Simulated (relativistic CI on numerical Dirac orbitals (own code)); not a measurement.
**Inner-shell lines of Yb L**

These numbers are calculated, not measured: Dirac-Coulomb-Breit CI, KLI orbitals optimised for each configuration, a model potential for QED, valence Slater integrals scaled by 0.85 (own radial code, finite nucleus).

Configurations in the expansion (outside the closed core 1s2 2p6 3s2 3p6): 2s2 3d3, 2s 3d3 4p. Levels of other configurations are missing.

The table holds the strongest lines. The upper levels have an inner-shell vacancy. Auger decay, open to those above the ionisation limit, is not computed, and radiative decays to configurations outside the model are missing too. Absolute energies can be off by a few tenths of a per cent, and at this charge the scaling can make term splittings too narrow, so close lines can change order. LS names give the leading component, which can be well under half, for lower levels too. Brackets number the levels in order of energy.

```
 E (eV)                     Upper                 Lower   A (s⁻¹)  gA (s⁻¹)
11012.5    2s 3d3 4p 4H°_9/2 [29]    2s2 3d3 2G_7/2 [5]  5.99e+13  5.99e+14
11012.8    2s 3d3 4p 6G°_7/2 [25]    2s2 3d3 4F_5/2 [2]  7.24e+13  5.79e+14
11014.3    2s 3d3 4p 4D°_7/2 [44]    2s2 3d3 2D_5/2 [7]  8.40e+13  6.72e+14
11014.9   2s 3d3 4p 2H°_11/2 [31]    2s2 3d3 2H_9/2 [4]  8.72e+13  1.05e+15
11015.7   2s 3d3 4p 4G°_11/2 [56]    2s2 3d3 4F_9/2 [9]  8.16e+13  9.79e+14
11016.4    2s 3d3 4p 6G°_9/2 [54]    2s2 3d3 4F_7/2 [8]  6.75e+13  6.75e+14
11017.2   2s 3d3 4p 2I°_13/2 [63]  2s2 3d3 2H_11/2 [12]  8.70e+13  1.22e+15
11017.8    2s 3d3 4p 4F°_9/2 [33]    2s2 3d3 2H_9/2 [4]  5.65e+13  5.65e+14
11019.9    2s 3d3 4p 2G°_9/2 [73]   2s2 3d3 2F_7/2 [15]  7.26e+13  7.26e+14
11020.7  2s 3d3 4p 4G°_11/2 [126]   2s2 3d3 2G_9/2 [17]  8.67e+13  1.04e+15
11023.3   2s 3d3 4p 2F°_7/2 [141]   2s2 3d3 2D_5/2 [19]  8.63e+13  6.90e+14
11029.3   2s 3d3 4p 2I°_11/2 [75]  2s2 3d3 2H_11/2 [12]  4.96e+13  5.95e+14
11031.2    2s 3d3 4p 2G°_9/2 [79]  2s2 3d3 2H_11/2 [12]  7.66e+13  7.66e+14
11035.4   2s 3d3 4p 2F°_7/2 [133]   2s2 3d3 2G_9/2 [17]  8.75e+13  7.00e+14
11110.0  2s 3d3 4p 4H°_13/2 [156]  2s2 3d3 2H_11/2 [12]  4.43e+13  6.20e+14
11111.0   2s 3d3 4p 2G°_9/2 [103]    2s2 3d3 2H_9/2 [4]  8.43e+13  8.43e+14
11111.4  2s 3d3 4p 4G°_11/2 [104]    2s2 3d3 2H_9/2 [4]  5.39e+13  6.46e+14
11111.7   2s 3d3 4p 4F°_9/2 [150]    2s2 3d3 4F_9/2 [9]  6.88e+13  6.88e+14
11112.6   2s 3d3 4p 4D°_7/2 [151]    2s2 3d3 4F_9/2 [9]  9.08e+13  7.27e+14
11113.1  2s 3d3 4p 2H°_11/2 [163]  2s2 3d3 2H_11/2 [12]  8.22e+13  9.86e+14
11114.3   2s 3d3 4p 2G°_7/2 [107]    2s2 3d3 2H_9/2 [4]  1.27e+14  1.02e+15
11115.1   2s 3d3 4p 2G°_9/2 [167]  2s2 3d3 2H_11/2 [12]  5.88e+13  5.88e+14
11115.9   2s 3d3 4p 2F°_7/2 [184]   2s2 3d3 2F_7/2 [15]  8.21e+13  6.57e+14
11116.1   2s 3d3 4p 4F°_9/2 [212]   2s2 3d3 2G_9/2 [17]  8.53e+13  8.53e+14
11116.8   2s 3d3 4p 2F°_7/2 [213]   2s2 3d3 2G_9/2 [17]  1.10e+14  8.78e+14
11118.9   2s 3d3 4p 2H°_9/2 [114]    2s2 3d3 2G_7/2 [5]  9.05e+13  9.05e+14
11119.6   2s 3d3 4p 2F°_5/2 [207]   2s2 3d3 2D_3/2 [16]  1.36e+14  8.17e+14
11119.8  2s 3d3 4p 2H°_11/2 [117]    2s2 3d3 2H_9/2 [4]  7.92e+13  9.50e+14
11121.5   2s 3d3 4p 2F°_7/2 [131]    2s2 3d3 2D_5/2 [7]  9.02e+13  7.22e+14
11122.0   2s 3d3 4p 4D°_7/2 [195]   2s2 3d3 2F_5/2 [14]  7.78e+13  6.23e+14
11123.8  2s 3d3 4p 4G°_11/2 [169]    2s2 3d3 4F_9/2 [9]  8.65e+13  1.04e+15
11124.1   2s 3d3 4p 2G°_9/2 [198]   2s2 3d3 2F_7/2 [15]  7.41e+13  7.41e+14
11124.4  2s 3d3 4p 2I°_13/2 [185]  2s2 3d3 2H_11/2 [12]  9.98e+13  1.40e+15
11126.6   2s 3d3 4p 2F°_7/2 [229]   2s2 3d3 2D_5/2 [19]  8.19e+13  6.55e+14
11128.1  2s 3d3 4p 4G°_11/2 [214]   2s2 3d3 2G_9/2 [17]  9.76e+13  1.17e+15
```

Timing: the calculation behind this took 0.33 s on one thread (processor not recorded).
